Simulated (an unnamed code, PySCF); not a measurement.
Process, species as SMILES: C[C@H](F)C(=O)O + 4 C (CH4) -> C=O (CH2O) + 2 CC (C2H6) [ethane] + CF (CH3F) + CO (CH4O) [methanol]
Structures are relaxed separately at B3LYP-D3(BJ)/def2-TZVP in the unnamed code, one conformer each, not searched for the lowest. Frequencies are from the unnamed code or PySCF.

Wanted: bond separation energy (0 K, with B3LYP-D3(BJ) harmonic zero-point energies), in eV. Cores are frozen in the correlated levels unless marked. No spin-orbit coupling. Non-relativistic. CBS marks a two-point X^-3 extrapolation of the correlation energy; Hartree-Fock from the larger set. The bracket is a focal-point correction in the basis named.

| level | program | bond separation energy (eV) |
|---|---|---|
| HF/cc-pVDZ | unnamed code | 2.18 |
| HF/aug-cc-pVTZ | unnamed code | 2.06 |
| PBE/def2-TZVPD | unnamed code | 2.29 |
| PBE-D4/def2-TZVPD | unnamed code + dftd4 | 2.33 |
| revPBE-D4/def2-TZVPD | unnamed code + dftd4 | 2.28 |
| PBE0-D3(BJ)/def2-TZVPD | unnamed code + dftd3 | 2.30 |
| PBE0/def2-QZVPP | unnamed code | 2.28 |
| BHLYP-D3(BJ)/def2-TZVPD | unnamed code + dftd3 | 2.21 |
| BHLYP/def2-TZVPD | unnamed code | 2.17 |
| HSE06-D3(BJ)/def2-TZVPD | unnamed code + dftd3 | 2.29 |
| B2PLYP-D4/def2-TZVPD | unnamed code + dftd4 | 2.26 |
| MP2/6-31G* | unnamed code | 2.53 |
| MP2/cc-pVDZ | unnamed code | 2.43 |
| SCS-MP2/6-31G* | unnamed code | 2.41 |
| RI-MP2/CBS(cc-pVTZ,cc-pVQZ)+[CCSD(T)-MP2]/cc-pVTZ | unnamed code | 2.24 |
